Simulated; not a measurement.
Relaxation of [W(O)F3]+ (multiplicity 1). Method: PBE0/def2-TZVP with def2 ECPs, unrestricted as run.

Input:
```yaml
crystal:
  periodic: [false, false, false]
  atoms:
    - { symbol: W, position_ang: [0.0362, 0.0303, -0.0665] }
    - { symbol: O, position_ang: [1.0683, 0.5538, -1.2575] }
    - { symbol: F, position_ang: [0.8951, -0.8946, 1.2163] }
    - { symbol: F, position_ang: [-1.2263, -1.0634, -0.6681] }
    - { symbol: F, position_ang: [-0.7733, 1.3739, 0.7758] }
basis:
  gaussian: { orbitals: def2-TZVP }
hamiltonian:
  xc: pbe0
total_charge: 1
magnetization:
  spin_polarized: true
  initial_magnetization: 0
relax:
  f_tol: 0.004
  max_steps: 150
  escape_saddle: false
```

Output:

```
[...]
integrals: 0.07 GiB planned
1019 factors; their error is unknown
mean field: 0.89 GiB planned
mean field evaluation 1: about -11991.5958 eV, gradient 8.7e1 eV
mean field evaluation 2: about -11801.4775 eV, gradient 2.3e2 eV
mean field evaluation 4: about -12009.1322 eV, gradient 3.9e1 eV
mean field evaluation 8: about -12014.1554 eV, gradient 2.6e-1 eV
mean field evaluation 16: about -12014.2101 eV, gradient 7.1e-5 eV
mean field -12014.21013211 eV, -441.5140788310 hartree, gradient 7.1e-5 eV, S^2 0.000000; 0 other end points of the search recorded, 0 dependent functions left out
the calculation of the forces begins
reference -12014.21016091 eV, -441.5140798895 hartree; 24, 24 occupied and 140, 140 virtual orbitals, 1019 factors
relax step   1: F+E_penalty+E_count = -12014.21013211 eV  Δ(F+E_penalty+E_count) = +0.000e0 eV  max|allowed force component| = 1.380e0 eV/Å  Δτ_max = 0.0000 Å  (32 SCF iters, accepted)
these checks for a lower state are left out or cut short: starts, cluster_reference, orbital_swaps, neighbouring_geometries, increment
integrals: 0.07 GiB planned
1019 factors; their error is unknown
mean field: 0.89 GiB planned
mean field -12014.36274053 eV, -441.5196870871 hartree, gradient 2.3e-5 eV, S^2 0.000000; 0 other end points of the search recorded, 0 dependent functions left out
the calculation of the forces begins
reference -12014.36276949 eV, -441.5196881510 hartree; 24, 24 occupied and 140, 140 virtual orbitals, 1019 factors
relax step   2: F+E_penalty+E_count = -12014.36274053 eV  Δ(F+E_penalty+E_count) = -1.526e-1 eV  max|allowed force component| = 2.553e-1 eV/Å  Δτ_max = 0.0802 Å  (39 SCF iters, accepted)
these checks for a lower state are left out or cut short: starts, cluster_reference, orbital_swaps, neighbouring_geometries, increment
integrals: 0.07 GiB planned
1019 factors; their error is unknown
mean field: 0.89 GiB planned
mean field evaluation 32: about -12014.3757 eV, gradient 2.2e-5 eV
mean field -12014.37565499 eV, -441.5201616846 hartree, gradient 2.2e-5 eV, S^2 0.000000; 0 other end points of the search recorded, 0 dependent functions left out
the calculation of the forces begins
reference -12014.37568390 eV, -441.5201627470 hartree; 24, 24 occupied and 140, 140 virtual orbitals, 1019 factors
relax step   3: F+E_penalty+E_count = -12014.37565499 eV  Δ(F+E_penalty+E_count) = -1.291e-2 eV  max|allowed force component| = 6.428e-1 eV/Å  Δτ_max = 0.0570 Å  (38 SCF iters, accepted)
these checks for a lower state are left out or cut short: starts, cluster_reference, orbital_swaps, neighbouring_geometries, increment
integrals: 0.07 GiB planned
1019 factors; their error is unknown
mean field: 0.89 GiB planned
mean field -12014.38176329 eV, -441.5203861605 hartree, gradient 1.8e-5 eV, S^2 0.000000; 0 other end points of the search recorded, 0 dependent functions left out
the calculation of the forces begins
reference -12014.38179225 eV, -441.5203872248 hartree; 24, 24 occupied and 140, 140 virtual orbitals, 1019 factors
relax step   4: F+E_penalty+E_count = -12014.38176329 eV  Δ(F+E_penalty+E_count) = -6.108e-3 eV  max|allowed force component| = 6.613e-2 eV/Å  Δτ_max = 0.0131 Å  (36 SCF iters, accepted)
these checks for a lower state are left out or cut short: starts, cluster_reference, orbital_swaps, neighbouring_geometries, increment
integrals: 0.07 GiB planned
1019 factors; their error is unknown
mean field: 0.89 GiB planned
mean field -12014.38181947 eV, -441.5203882249 hartree, gradient 2.2e-5 eV, S^2 0.000000; 0 other end points of the search recorded, 0 dependent functions left out
the calculation of the forces begins
reference -12014.38184842 eV, -441.5203892891 hartree; 24, 24 occupied and 140, 140 virtual orbitals, 1019 factors
relax step   5: F+E_penalty+E_count = -12014.38181947 eV  Δ(F+E_penalty+E_count) = -5.618e-5 eV  max|allowed force component| = 7.324e-4 eV/Å  Δτ_max = 0.0016 Å  (35 SCF iters, accepted)
integrals: 0.07 GiB planned
1019 factors; their error is unknown
mean field: 0.89 GiB planned
mean field evaluation 64: about -12014.3818 eV, gradient 1.4e-4 eV
mean field -12014.38181947 eV, -441.5203882249 hartree, gradient 2.2e-5 eV, S^2 0.000000; 1 other end points of the search recorded, 0 dependent functions left out
the calculation of the forces begins
reference -12014.38184842 eV, -441.5203892891 hartree; 24, 24 occupied and 140, 140 virtual orbitals, 1019 factors
Total energy: -12014.38184842 eV, -441.5203892891 hartree
Atom 0 at    -0.018303    -0.009394     0.021527 Å, force     0.000732     0.000211    -0.000280 eV/Å
Atom 1 at     0.995849     0.512084    -1.172006 Å, force    -0.000067    -0.000010     0.000038 eV/Å
Atom 2 at     1.002067    -0.897119     1.193056 Å, force     0.000216    -0.000199     0.000336 eV/Å
Atom 3 at    -1.225123    -1.065029    -0.772759 Å, force    -0.000602    -0.000445    -0.000342 eV/Å
Atom 4 at    -0.754490     1.459459     0.730183 Å, force    -0.000280     0.000443     0.000248 eV/Å
Dipole moment:    -0.125091    -0.064299     0.147191 e Å
```

Vibrations at the relaxed geometry, end of the output:

```
1019 factors; their error is unknown
mean field: 0.90 GiB planned
mean field evaluation 224: about -12014.3818 eV, gradient 1.1e-1 eV
mean field -12014.38180408 eV, -441.5203876593 hartree, gradient 2.7e-6 eV, S^2 0.000000; 0 other end points of the search recorded, 0 dependent functions left out
the calculation of the forces begins
reference -12014.38183303 eV, -441.5203887233 hartree; 24, 24 occupied and 140, 140 virtual orbitals, 1019 factors
Total energy: -12014.38185829 eV, -441.5203896518 hartree
Atom 0 at    -0.018303    -0.009394     0.021527 Å, force     0.000836     0.000192    -0.000527 eV/Å
Atom 1 at     0.995849     0.512084    -1.172006 Å, force    -0.000183     0.000001     0.000172 eV/Å
Atom 2 at     1.002067    -0.897119     1.193056 Å, force     0.000159    -0.000198     0.000365 eV/Å
Atom 3 at    -1.225123    -1.065029    -0.772759 Å, force    -0.000537    -0.000275    -0.000172 eV/Å
Atom 4 at    -0.754490     1.459459     0.730182 Å, force    -0.000275     0.000279     0.000161 eV/Å
Dipole moment:    -0.125090    -0.064299     0.147191 e Å
Vibrations: 191.64 191.71 218.29 301.92 301.92 808.99 810.52 810.54 1147.78 cm⁻¹, zero-point energy 0.296528 eV
```

Outcome: the intended bonds are there, in a shape that is tetrahedral; minimum. Spin–orbit coupling is left out, which matters for heavy atoms. No other multiplicity that converged ends lower. <S²> = 0.00. Bonds are judged by distance (1.2 times the sum of covalent radii, 1.32 for bridging hydrogen, 1.5 where pieces are held stiffly; atoms across a flat four-ring of two O, N, S or halogen bridges, and doubly bridged s-block atoms, are not joined).
